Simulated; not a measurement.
Basis-set series for C$_{4}$H$_{11}$NSi, SMILES `C=CCN(C)[SiH3]`. Charge 0, multiplicity 1. All single points use the PBE0-D4/def2-TZVP geometry. It is one conformer, not always the lowest.

```json
{"functional": "PBE0-D4", "basis": "def2-SVP", "functions": "143", "energy (Eh)": "-502.64335", "HOMO (eV)": "-6.39", "LUMO (eV)": "0.26"}
{"functional": "PBE0-D4", "basis": "def2-TZVPP", "functions": "351", "energy (Eh)": "-502.98011", "HOMO (eV)": "-6.49", "LUMO (eV)": "0.00"}
{"functional": "ωB97M-V", "basis": "def2-SVP", "functions": "143", "energy (Eh)": "-502.86854", "HOMO (eV)": "-8.67", "LUMO (eV)": "2.39"}
{"functional": "ωB97M-V", "basis": "def2-TZVPP", "functions": "351", "energy (Eh)": "-503.21929", "HOMO (eV)": "-8.79", "LUMO (eV)": "1.95"}
```

Q: Give the rows for def2-QZVPP. (Best estimate.)

A: the program gave:
```
functional       basis  functions  energy (Eh)  HOMO (eV)  LUMO (eV)
   PBE0-D4  def2-QZVPP        685   -503.00236      -6.51      -0.07
   ωB97M-V  def2-QZVPP        685   -503.24036      -8.81       1.68
```

Positive LUMOs are unbound and depend on the basis.

Wall-clock times of runs on this molecule (17 atoms): PBE0-D4/def2-SVP single point, 2.1 s; wB97M-V/def2-SVP single point, 9 s; wB97M-V/def2-TZVPP single point, 26 s; PBE0-D4/def2-TZVP relaxation, 61 s. They ran on 4 threads of Arm Neoverse V1. The hosts were shared, and the program was a development build.
